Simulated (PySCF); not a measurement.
The second ionisation energy along the halogens

All values are computed (PySCF 2.14, energy differences of UHF-based or UKS calculations, no spin-orbit coupling). Values in eV. The last column holds reference values (NIST; (s) semi-empirical, (t) theoretical, else measured). Unmarked ones compare directly (S terms, centres of terms, or small fine structure); those marked * lie between the lowest fine-structure levels and include a spin-orbit shift.

```tsv
element	configurations	UHF	MP2 (valence)	SCS-MP2 (valence)	CCSD (valence)	CCSD(T) (valence)	reference
Cl (cc-pV(T+d)Z, non-relativistic)	[Ne] 3s2 3p4 → [Ne] 3s2 3p3	22.589	23.350	23.432	23.460	23.488	23.771
I (cc-pVTZ-PP with ECP28MDF, ECP)	[Kr] 4d10 5s2 5p4 → [Kr] 4d10 5s2 5p3	17.671	18.276	18.336	18.404	18.427	18.750
At (cc-pVTZ-PP with ECP60MDF, ECP)	[Xe] 4f14 5d10 6s2 6p4 → [Xe] 4f14 5d10 6s2 6p3	16.676	17.276	17.332	17.398	17.418	17.88 ± 0.02 (s) *
```

For At a determinant mixes LS terms or the coupling is close to jj, so these rows are model values.

"Valence" correlates the outer s and p shells and, in groups 3 to 12 and the f block, the outer d or f shell, open or full, or the next shell where the ion has no valence electron left; the wider scheme adds the next inner shell.
